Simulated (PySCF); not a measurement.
## A survey of ²⁹Si NMR shifts

Level of theory: structure optimised with GFN2-xTB, shieldings: GIAO PBE0/pcSseg-1, in PySCF 2.14 (a single conformation, equivalent nuclei averaged, isolated molecule, non-relativistic).

Shieldings were converted by a linear fit to measured shifts: ²⁹Si: δ = 279.94 − 0.822σ (rms 8.9 ppm, 72 shifts, 25.8 ppm with the 6 outliers that the fit left out vs TMS, solution or neat liquid). Occasional misses reach two or three times the rms, and more in compound classes unlike the fitted ones.

Problem. Give the ²⁹Si shifts of `C=NC[SiH2][Si@H](O)C(=O)O`, `C=Cn1cpc([SiH3])c1`, `[SiH3]/C=C\S[SiH2]Cl`, `C=NCC[Si@@H](N)O[SiH3]`, `C#CC[C@@](F)([SiH2]C)C(=C)C`, `C=C[Si@H](C)N([SiH3])[SiH2]O`, `C[P@@]1(=O)C[C@H]([SiH3])C[C@H]1[SiH3]`, `[SiH3][SiH2]S[Si@@H](Cl)C1CC1`, `C=CO[Si@](O)([SiH3])C(N)=O`.

Solution. 
| compound | environment | δ (ppm) |
| --- | --- | --- |
| [CH2:1]=[N:2][CH2:3][SiH2:4][Si@H:5]([OH:6])[C:7](=[O:8])[OH:9] | Si5: silicon bonded to C, O, Si, H | -33.1 |
| [CH2:1]=[N:2][CH2:3][SiH2:4][Si@H:5]([OH:6])[C:7](=[O:8])[OH:9] | Si4: silicon bonded to C, Si, 2 H | -66.9 |
| C=Cn1cpc([SiH3])c1 | silicon bonded to C, 3 H | -70.7 |
| [SiH3:1]/[CH:2]=[CH:3]\[S:4][SiH2:5][Cl:6] | Si5: silicon bonded to Cl, S, 2 H | -11.4 |
| [SiH3:1]/[CH:2]=[CH:3]\[S:4][SiH2:5][Cl:6] | Si1: silicon bonded to C, 3 H | -80.7 |
| [CH2:1]=[N:2][CH2:3][CH2:4][Si@@H:5]([NH2:6])[O:7][SiH3:8] | Si5: silicon bonded to C, N, O, H | -24.9 |
| [CH2:1]=[N:2][CH2:3][CH2:4][Si@@H:5]([NH2:6])[O:7][SiH3:8] | Si8: silicon bonded to O, 3 H | -44.6 |
| C#CC[C@@](F)([SiH2]C)C(=C)C | silicon bonded to 2 C, 2 H | -30.6 |
| [CH2:1]=[CH:2][Si@H:3]([CH3:4])[N:5]([SiH3:6])[SiH2:7][OH:8] | Si3: silicon bonded to 2 C, N, H | -17.4 |
| [CH2:1]=[CH:2][Si@H:3]([CH3:4])[N:5]([SiH3:6])[SiH2:7][OH:8] | Si7: silicon bonded to N, O, 2 H | -29.6 |
| [CH2:1]=[CH:2][Si@H:3]([CH3:4])[N:5]([SiH3:6])[SiH2:7][OH:8] | Si6: silicon bonded to N, 3 H | -55.6 |
| [CH3:1][P@@:2]1(=[O:3])[CH2:4][C@H:5]([SiH3:6])[CH2:7][C@H:8]1[SiH3:9] | Si6: silicon bonded to C, 3 H | -60.3 |
| [CH3:1][P@@:2]1(=[O:3])[CH2:4][C@H:5]([SiH3:6])[CH2:7][C@H:8]1[SiH3:9] | Si9: silicon bonded to C, 3 H | -65.5 |
| [SiH3:1][SiH2:2][S:3][Si@@H:4]([Cl:5])[CH:6]1[CH2:7][CH2:8]1 | Si4: silicon bonded to C, Cl, S, H | 13.5 |
| [SiH3:1][SiH2:2][S:3][Si@@H:4]([Cl:5])[CH:6]1[CH2:7][CH2:8]1 | Si2: silicon bonded to S, Si, 2 H | -53.8 |
| [SiH3:1][SiH2:2][S:3][Si@@H:4]([Cl:5])[CH:6]1[CH2:7][CH2:8]1 | Si1: silicon bonded to Si, 3 H | -95.0 |
| [CH2:1]=[CH:2][O:3][Si@:4]([OH:5])([SiH3:6])[C:7]([NH2:8])=[O:9] | Si4: silicon bonded to C, 2 O, Si | -35.9 |
| [CH2:1]=[CH:2][O:3][Si@:4]([OH:5])([SiH3:6])[C:7]([NH2:8])=[O:9] | Si6: silicon bonded to Si, 3 H | -111.3 |

Run times: 9 timed runs behind this (PBE0/pcSseg-1 NMR shielding; inputs of 13 to 24 atoms) took 39 s to 4.6 min of wall time each (median 77 s), on one thread of various Arm Neoverse processors (where recorded). Some hosts were shared with other jobs, which can slow a run.
